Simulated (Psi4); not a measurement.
Interaction energy of ClF ··· Br- (SMILES FCl and [Br-]) (charge -1). Monomers: optimised at B3LYP-D3(BJ) (def2-TZVP), held rigid. Orientation: lowest of the rigid-body minima from ten starts at GFN2-xTB (searched outside a hard wall at short contacts). Only R, the distance of the centres of mass, is varied, so the lowest point isn't the relaxed dimer. The shortest distances reach bonding range, where SAPT0 and rigid monomers are unreliable.

- PBE/def2-TZVPD, counterpoise-corrected (Psi4)
- PBE-D3(BJ)/def2-TZVPD, counterpoise-corrected (Psi4)
- PBE0/def2-TZVPD, counterpoise-corrected (Psi4)
- SAPT0/jun-cc-pVDZ, frozen core (Psi4)

Interaction energies in kcal/mol; the last columns give the difference from SAPT0:

```tsv
R / Å	PBE/def2-TZVPD	PBE-D3(BJ)/def2-TZVPD	PBE0/def2-TZVPD	SAPT0/jun-cc-pVDZ	PBE/def2-TZVPD − SAPT0/jun-cc-pVDZ	PBE-D3(BJ)/def2-TZVPD − SAPT0/jun-cc-pVDZ	PBE0/def2-TZVPD − SAPT0/jun-cc-pVDZ
3.14	-28.62	-29.40	-25.71	-15.51	-13.12	-13.90	-10.20
3.37	-27.59	-28.32	-24.37	-16.51	-11.08	-11.82	-7.86
3.56	-25.17	-25.86	-21.81	-15.72	-9.45	-10.14	-6.09
3.87	-20.69	-21.29	-17.23	-13.38	-7.31	-7.92	-3.86
4.15	-17.12	-17.63	-13.65	-11.16	-5.96	-6.48	-2.49
4.66	-12.48	-12.83	-8.98	-7.99	-4.50	-4.84	-0.99
5.34	-9.26	-9.44	-5.51	-5.42	-3.84	-4.01	-0.09
6.32	—	—	-3.25	-3.46	—	—	0.21
7.63	—	—	-2.21	-2.17	—	—	-0.04
```

PBE/def2-TZVPD is furthest from SAPT0/jun-cc-pVDZ at 3.14 (-13.12 kcal/mol, below); its mean absolute difference over the points is 7.89 kcal/mol.

PBE-D3(BJ)/def2-TZVPD is furthest from SAPT0/jun-cc-pVDZ at 3.14 (-13.90 kcal/mol, below); its mean absolute difference over the points is 8.44 kcal/mol.

PBE0/def2-TZVPD is furthest from SAPT0/jun-cc-pVDZ at 3.14 (-10.20 kcal/mol, below); its mean absolute difference over the points is 3.54 kcal/mol.

Dashes: no converged value, or the column stops at the first point that the program doubted or that broke a chosen test of continuity, which isn't proof of a fault.
